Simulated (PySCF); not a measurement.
CH, charge +1, singlet, geometry from GFN2-xTB (a state made from the parent by changing its charge); B3LYP/def2-SVPD, IEF-PCM(n-hexane) run with PySCF.

Input for PySCF:
```python
from pyscf import gto, scf, dft, solvent

mol = gto.M(
    atom='''
C    -0.00000000   -0.00000000   -0.17147693
H     0.00000000    0.00000000    1.02886157
''',
    basis='def2-svpd',
    charge=1,
    verbose=4,
)

mf = dft.RKS(mol)
mf.xc = 'b3lyp'
mf = mf.PCM()
mf.with_solvent.method = 'IEF-PCM'
mf.with_solvent.eps = 1.8819
mf.with_solvent.vdw_scale = 1.4
mf.kernel()
```

**Question.** Write the output that PySCF gives for this input, abridged.

**Answer.** 
```
PySCF version 2.14.0

[INPUT] verbose = 4
[INPUT] num. atoms = 2
[INPUT] num. electrons = 6
[INPUT] charge = 1
[INPUT] spin (= nelec alpha-beta = 2S) = 0
[INPUT] symmetry False subgroup None
[INPUT] Mole.unit = angstrom
[INPUT] Symbol           X                Y                Z      unit          X                Y                Z       unit  Magmom
[INPUT]  1 C      0.000000000000   0.000000000000  -0.171476930000 AA    0.000000000000   0.000000000000  -0.324044434381 Bohr   0.0
[INPUT]  2 H      0.000000000000   0.000000000000   1.028861570000 AA    0.000000000000   0.000000000000   1.944266587390 Bohr   0.0

nuclear repulsion = 2.64513990471854
number of shells = 12
number of NR pGTOs = 40
number of NR cGTOs = 28
basis = def2-svpd
ecp = {}

******** <class 'pyscf.solvent._attach_solvent.PCMRKS'> ********
method = PCMRKS
initial guess = minao
damping factor = 0
level_shift factor = 0
DIIS = <class 'pyscf.scf.diis.CDIIS'>
diis_start_cycle = 1
diis_space = 8
diis_damp = 0
SCF conv_tol = 1e-09
SCF conv_tol_grad = None
SCF max_cycles = 50
direct_scf = True
direct_scf_tol = 1e-13
XC library pyscf.dft.libxc version 7.1.2
    S. Lehtola, C. Steigemann, M. J. T. Oliveira, and M. A. L. Marques,  SoftwareX 7, 1–5 (2018)
XC functionals = b3lyp
    P. J. Stephens, F. J. Devlin, C. F. Chabalowski, and M. J. Frisch,  J. Phys. Chem. 98, 11623 (1994)
radial grids:
    Treutler-Ahlrichs [JCP 102, 346 (1995); DOI:10.1063/1.469408] (M4) radial grids

becke partition: Becke, JCP 88, 2547 (1988); DOI:10.1063/1.454033
pruning grids: <function nwchem_prune>
grids dens level: 3
symmetrized grids: False
atomic radii adjust function: <function treutler_atomic_radii_adjust>
small_rho_cutoff = 0
******** <class 'pyscf.solvent.pcm.PCM'> (In testing) ********

WARN: PCM is an experimental feature. It is still in testing.
Features and APIs may be changed in the future.

lebedev_order = 29 (302 grids per sphere)
eps = 1.8819
frozen = False
Set gradient conv threshold to 3.16228e-05
Initial guess from minao.
tot grids = 23928
PCM E_diel = -5.45299787120398e-06
Solvent Energy = -5.45299787120398e-06
init E= -38.2850710739584
  HOMO = -0.279703981695458  LUMO = -0.150610198751563  gap/eV = 3.51282
PCM E_diel = -0.0531129095162912
Solvent Energy = -0.0531129095162912
cycle= 1 E= -38.0286536363586  delta_E= 0.256  |g|= 0.407  |ddm|= 1.32
  HOMO = -0.714669059999486  LUMO = -0.562670791943506  gap/eV = 4.13608
PCM E_diel = -0.0542062233491989
Solvent Energy = -0.0542062233491989
cycle= 2 E= -38.0793716933005  delta_E= -0.0507  |g|= 0.222  |ddm|= 1.07
  HOMO = -0.61617137797182  LUMO = -0.446738758773056  gap/eV = 4.61050
PCM E_diel = -0.0532310122548859
Solvent Energy = -0.0532310122548859
cycle= 3 E= -38.0972647176592  delta_E= -0.0179  |g|= 0.0107  |ddm|= 0.448
  HOMO = -0.613568186264115  LUMO = -0.442398974399478  gap/eV = 4.65775
PCM E_diel = -0.0532862805020534
Solvent Energy = -0.0532862805020534
cycle= 4 E= -38.0973052228998  delta_E= -4.05e-05  |g|= 0.00178  |ddm|= 0.0328
  HOMO = -0.612991011399434  LUMO = -0.441795975058758  gap/eV = 4.65845
PCM E_diel = -0.0532769046958733
Solvent Energy = -0.0532769046958733
cycle= 5 E= -38.0973063265825  delta_E= -1.1e-06  |g|= 4.9e-05  |ddm|= 0.00403
  HOMO = -0.613019460180844  LUMO = -0.441815587125693  gap/eV = 4.65869
PCM E_diel = -0.0532770600050462
Solvent Energy = -0.0532770600050462
cycle= 6 E= -38.0973063278711  delta_E= -1.29e-09  |g|= 3.11e-06  |ddm|= 0.000168
  HOMO = -0.613018290412773  LUMO = -0.441815055352452  gap/eV = 4.65868
PCM E_diel = -0.0532770598549085
Solvent Energy = -0.0532770598549085
cycle= 7 E= -38.0973063278751  delta_E= -3.99e-12  |g|= 3.13e-07  |ddm|= 8.94e-06
  HOMO = -0.613018283601596  LUMO = -0.441814975089718  gap/eV = 4.65868
PCM E_diel = -0.0532770579203559
Solvent Energy = -0.0532770579203559
Extra cycle  E= -38.0973063278751  delta_E= -5.68e-14  |g|= 1.55e-07  |ddm|= 1.01e-06
converged SCF energy = -38.0973063278751
```
